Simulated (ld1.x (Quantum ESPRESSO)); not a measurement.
## Plane-wave convergence, PAW potential for boron

```json
{
 "Element": "B (Z = 5)",
 "Generator": "ld1.x (Quantum ESPRESSO) 7.5",
 "Type": "PAW",
 "Functional": "LDA (PZ)",
 "Relativity": "scalar-relativistic",
 "Frozen core": "[He]",
 "Valence charge": "3",
 "Reference configuration": "2s1 2p2",
 "Partial waves": "2s (bound): rcut 1.35, rcutus 1.45 bohr; 2s channel at -0.1 Ry: rcut 1.35, rcutus 1.45 bohr; 2p (bound): rcut 1.45, rcutus 1.75 bohr; 2p channel at 0.35 Ry: rcut 1.45, rcutus 1.75 bohr; 3d channel at 0.35 Ry: rc 1.85 bohr",
 "Local potential": "the d channel",
 "Core correction": "Bessel-smoothed model core, default radius (core density twice the valence density)",
 "Augmentation charge": "PSQ, inside the norm-conserving radii"
}
```

The pseudo-atom Hamiltonian at the reference potential is diagonalised in spherical Bessel functions j_l(qr) that vanish at 20 bohr, with q² up to the cutoff. All-electron valence levels (Ry): 2s -0.7242, 2p -0.3051.

**Question.** How do the lowest levels (Ry) of each channel move with the cutoff, and are there ghosts?

**Answer.**

```csv
cutoff (Ry),s #1,p #1,d #1,f #1,f #2,Σ f·Δε (mRy)
8,-0.7216,-0.2434,0.0658,0.1132,0.2439,126.2
10,-0.7225,-0.2688,0.0658,0.1132,0.2439,74.6
12,-0.7233,-0.2861,0.0658,0.1132,0.2438,39.3
15,-0.7239,-0.2994,0.0658,0.1132,0.2438,12.1
21,-0.7242,-0.3045,0.0658,0.1132,0.2438,1.5
25,-0.7242,-0.3051,0.0657,0.1132,0.2438,0.3
30,-0.7242,-0.3052,0.0657,0.1132,0.2438,0.2
35,-0.7243,-0.3052,0.0657,0.1132,0.2438,0.1
400,-0.7243,-0.3052,0.0657,0.1132,0.2438,0.0
```

Result: no extra level below or beside the all-electron valence levels (s, p, d, f tested); 10 mRy is reached at 18 Ry and 1 mRy at 25 Ry.

Cost: the run behind this took 1.5 s (wall time) on one thread (processor not recorded).
